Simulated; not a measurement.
The numbers below are computed, except where a source is named.
Rh3+, 42 electrons, occupied as [Kr] 4d(up 4, down 2) (spins set by hand, not the high-spin state).

Code: a radial shooting solver on a logarithmic mesh with Libxc functionals. Model: scalar-relativistic Kohn-Sham, SCAN, spin-polarised, spherical densities, finite nucleus; meta-GGA in the generalised Kohn-Sham scheme; Fermi nuclear charge, rms radius 4.4945 fm.

Energy parts (eV):
part                       energy
total                 -130149.173
kinetic                134795.383
electron-nucleus      -312615.784
Hartree                 51433.788
exchange-correlation    -3762.560

Orbitals (lengths in bohr, moments of r in powers of bohr; r(max) is where P^2 peaks):
\begin{tabular}{lrrrr}
orbital & occ. & eigenvalue (eV) & <r> & r(max) \\ \hline
1s up & 1 & -23122.37 & 0.03263 & 0.02118 \\
1s down & 1 & -23122.37 & 0.03263 & 0.02118 \\
2s up & 1 & -3398.613 & 0.1418 & 0.1196 \\
2s down & 1 & -3398.206 & 0.1418 & 0.1196 \\
2p up & 3 & -3046.273 & 0.1237 & 0.09581 \\
2p down & 3 & -3045.950 & 0.1237 & 0.09580 \\
3s up & 1 & -643.6007 & 0.3896 & 0.3508 \\
3s down & 1 & -643.4420 & 0.3896 & 0.3509 \\
3p up & 3 & -526.6865 & 0.3898 & 0.3443 \\
3p down & 3 & -526.4710 & 0.3898 & 0.3444 \\
3d up & 5 & -340.7592 & 0.3703 & 0.2919 \\
3d down & 5 & -340.3611 & 0.3702 & 0.2921 \\
4s up & 1 & -122.0180 & 0.9768 & 0.8834 \\
4s down & 1 & -120.0046 & 0.9745 & 0.8808 \\
4p up & 3 & -88.6723 & 1.066 & 0.9430 \\
4p down & 3 & -86.5502 & 1.065 & 0.9400 \\
4d up & 4 & -40.4875 & 1.358 & 1.107 \\
4d down & 2 & -38.3845 & 1.369 & 1.105 \\
\end{tabular}

The highest occupied level is 4d down at -38.384 eV. The spin density at the nucleus is -2.019 e/bohr^3 (1s -0.062, 2s -0.761, 3s 0.737, 4s -1.934). Summed over all electrons, <r^2> = 26.23 bohr^2, which gives a Langevin (diamagnetic) susceptibility term of -20.8 x 10^-6 cm^3/mol.

The calculation behind this needed 0.42 s (wall time) on one thread (processor not recorded).
